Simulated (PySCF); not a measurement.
## Telling isomers of C8H12F2 apart by NMR

- shieldings: GIAO PBE0/pcSseg-1
- coordinates at the GFN2-xTB level
- code: PySCF 2.14
- a single conformation, rapidly exchanging positions averaged, non-relativistic, gas phase

Chemical shifts δ = σref − σ; ¹H and ¹³C against TMS, all at this level. Splittings of carbon signals by F and P are missing where no couplings were computed. Where no couplings were computed, multiplicities follow the n + 1 count of equivalent neighbours, and m marks all less simple cases (inequivalent or close neighbours, rings, F or P nearby). Shifts are as computed. Against solution values, carbons near 30 ppm lie about +3 ppm off and those near 130 ppm about +5 ppm. Of 1211 compounds with measured shifts, 218 miss one by over three times the rms of a fit or turn the order of signals round; such compounds aren't used in these exercises.

(1) Tabulate the signals of `C=C1CCCC[C@@H]1C(F)F`, `C=C(C)[C@@H](C)[C@H]1[C@H](F)[C@@H]1F`, `C=C(CC)/C(C)=C\C(F)F` and their relative energies.

(2) What is the quickest way to tell C=C1CCCC[C@@H]1C(F)F from C=C(C)[C@@H](C)[C@H]1[C@H](F)[C@@H]1F?

(3) What is the quickest way to tell C=C1CCCC[C@@H]1C(F)F from C=C(CC)/C(C)=C\C(F)F?

(4) What is the quickest way to tell C=C(C)[C@@H](C)[C@H]1[C@H](F)[C@@H]1F from C=C(CC)/C(C)=C\C(F)F?

Answers

(1) 
```tsv
SMILES	carbon types	δC	δH	E rel. (kcal/mol)
C=C1CCCC[C@@H]1C(F)F	1×C 2×CH 5×CH2	155.0, 125.0, 113.1, 51.8, 41.7, 33.6, 33.3, 29.7	6.09 (m, 1H), 5.24 (br s, 1H), 5.07 (br s, 1H), 2.34 (m, 1H), 2.24 (m, 1H), 2.12 (m, 1H), 2.05 (m, 1H), 1.89 (m, 1H), 1.87 (m, 1H), 1.41 (m, 1H), 1.28 (m, 1H), 0.96 (m, 1H)	0.0
C=C(C)[C@@H](C)[C@H]1[C@H](F)[C@@H]1F	1×C 4×CH 1×CH2 2×CH3	158.0, 117.8, 79.8, 76.3, 46.7, 31.4, 22.0, 19.9	5.10 (m, 1H), 4.95 (m, 1H), 4.10 (m, 1H), 4.06 (m, 1H), 1.99 (s, 3H), 1.41 (m, 1H), 1.32 (m, 3H), 1.23 (m, 1H)	40.7
C=C(CC)/C(C)=C\C(F)F	2×C 2×CH 2×CH2 2×CH3	158.8, 158.7, 128.9, 125.2, 119.9, 31.9, 25.4, 21.3	6.50 (m, 1H), 5.77 (m, 1H), 5.54 (m, 1H), 5.49 (m, 1H), 2.12 (q, 2H), 2.09 (s, 3H), 1.24 (t, 3H)	21.5
```

Energies are electronic energies at PBE0/pcSseg-1 on these geometries, without zero-point or thermal terms, each for the one conformer computed, which needn't be the lowest.

(2) Both give the same number of carbon signals, but DEPT or the intensities differ. The first has an allylic sp3 CH2 at 41.7 ppm, the second a methyl carbon (CH3) at 22.0 ppm. Their most deshielded carbons lie at 155.0 and 158.0 ppm. In the proton spectra the most deshielded non-exchanging signals are 6.09 (m, 1H) and 5.10 (m, 1H).

(3) Both give the same number of carbon signals, but DEPT or the intensities differ. The first has an allylic sp3 CH at 51.8 ppm, the second an allylic methyl carbon (CH3) at 25.4 ppm. Their most deshielded carbons lie at 155.0 and 158.8 ppm. In the proton spectra the most deshielded non-exchanging signals are 6.09 (m, 1H) and 6.50 (m, 1H).

(4) Both give the same number of carbon signals, but DEPT or the intensities differ. The first has an allylic sp3 CH at 46.7 ppm, the second an allylic sp3 CH2 at 31.9 ppm. Their most deshielded carbons lie at 158.0 and 158.8 ppm. In the proton spectra the most deshielded non-exchanging signals are 5.10 (m, 1H) and 6.50 (m, 1H).

Cost: 3 timed runs behind this (PBE0/pcSseg-1 NMR shielding; inputs of 22 atoms) took 46 s to 1.7 min of wall time each, on one thread of Arm Neoverse N1 (where recorded). Some hosts were shared with other jobs, which can slow a run.
